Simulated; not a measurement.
Values are calculated unless marked as measured or tabulated.
Ionisation ladder of thallium, from Tl XLV to Tl LXVI. Each ion is in the ground configuration listed by NIST, and IE = E(next ion) - E(this ion). Code: a radial shooting solver on a logarithmic mesh with Libxc functionals. Model: scalar-relativistic Kohn-Sham, PBE, spin-polarised, spherical densities, finite nucleus; open shells are filled with parallel spins first (spin-orbit coupling, left out, can overturn this in heavy ions); Fermi nuclear charge, rms radius 5.4759 fm.

| species | configuration | E (hartree) | IE, Delta-SCF (eV) | -e(HOMO) (eV) | HOMO | <r> HOMO (bohr) | IE, NIST (eV) | kind | error (eV) |
|---|---|---|---|---|---|---|---|---|---|
| Tl XLV | [Kr] 4d1 | -18950.8454 | 2188.3 | 2158.6 | 4d up | 0.364 | 2202 | theory | -13.7 |
| Tl XLVI | [Kr] | -18870.4274 | 2493.4 | 2464.6 | 4p | 0.365 | 2447 | theory | +46.4 |
| Tl XLVII | [Ar] 3d10 4s2 4p5 | -18778.7976 | 2553.9 | 2525.3 | 4p down | 0.363 | 2508 | theory | +45.9 |
| Tl XLVIII | [Ar] 3d10 4s2 4p4 | -18684.9428 | 2613.8 | 2585.6 | 4p down | 0.361 | 2574 | theory | +39.8 |
| Tl XLIX | [Ar] 3d10 4s2 4p3 | -18588.8866 | 2691.5 | 2662.0 | 4p up | 0.359 | 2635 | theory | +56.5 |
| Tl L | [Ar] 3d10 4s2 4p2 | -18489.9740 | 2753.5 | 2724.2 | 4p up | 0.357 | 2854 | theory | -100.5 |
| Tl LI | [Ar] 3d10 4s2 4p1 | -18388.7863 | 2814.7 | 2785.7 | 4p up | 0.356 | 2925 | theory | -110.3 |
| Tl LII | [Ar] 3d10 4s2 | -18285.3492 | 3110.8 | 3080.9 | 4s | 0.344 | 3094 | theory | +16.8 |
| Tl LIII | [Ar] 3d10 4s1 | -18171.0277 | 3181.0 | 3150.7 | 4s up | 0.343 | 3165 | semi-emp. | +16.3 |
| Tl LIV | [Ar] 3d10 | -18054.1285 | 5277.2 | 5209.0 | 3d | 0.157 | 5234 | theory | +43.2 |
| Tl LV | [Ar] 3d9 | -17860.1959 | 5420.1 | 5351.5 | 3d down | 0.156 | 5371 | theory | +49.1 |
| Tl LVI | [Ar] 3d8 | -17661.0107 | 5564.0 | 5494.9 | 3d down | 0.155 | 5518 | theory | +46.0 |
| Tl LVII | [Ar] 3d7 | -17456.5385 | 5708.6 | 5639.2 | 3d down | 0.154 | 5674 | theory | +34.6 |
| Tl LVIII | [Ar] 3d6 | -17246.7507 | 5853.8 | 5784.2 | 3d down | 0.153 | 5824 | theory | +29.8 |
| Tl LIX | [Ar] 3d5 | -17031.6270 | 6041.8 | 5969.7 | 3d up | 0.152 | 5969 | theory | +72.8 |
| Tl LX | [Ar] 3d4 | -16809.5947 | 6192.8 | 6120.2 | 3d up | 0.151 | 6241 | theory | -48.2 |
| Tl LXI | [Ar] 3d3 | -16582.0136 | 6344.7 | 6271.6 | 3d up | 0.150 | 6392 | theory | -47.3 |
| Tl LXII | [Ar] 3d2 | -16348.8510 | 6497.3 | 6423.9 | 3d up | 0.149 | 6560 | theory | -62.7 |
| Tl LXIII | [Ar] 3d1 | -16110.0799 | 6650.4 | 6576.8 | 3d up | 0.148 | 6714 | theory | -63.6 |
| Tl LXIV | [Ar] | -15865.6828 | 7306.4 | 7243.2 | 3p | 0.166 | 7146 | theory | +160.4 |
| Tl LXV | [Ne] 3s2 3p5 | -15597.1790 | 7440.9 | 7378.3 | 3p down | 0.165 | 7281 | theory | +159.9 |
| Tl LXVI | [Ne] 3s2 3p4 | -15323.7296 | 7573.3 | 7511.8 | 3p down | 0.164 | 7430 | theory | +143.3 |

Reference values: NIST Atomic Spectra Database (exp. = measured, semi-emp. = semi-empirical, theory = theoretical value adopted there). Errors are taken from the NIST values before rounding. The ionisation energy per charge of the ion left behind rises most, in proportion, at Tl LIV ([Ar] 3d10), from 60.019 to 97.725 eV. Open shells are spherical and high-spin; term and fine-structure splittings are not resolved. Spin-orbit splitting is averaged out at the scalar-relativistic level.

Time and hardware: 23 timed runs behind this took 0.12 to 0.23 s of wall time each (median 0.16 s), on one thread (processor not recorded).
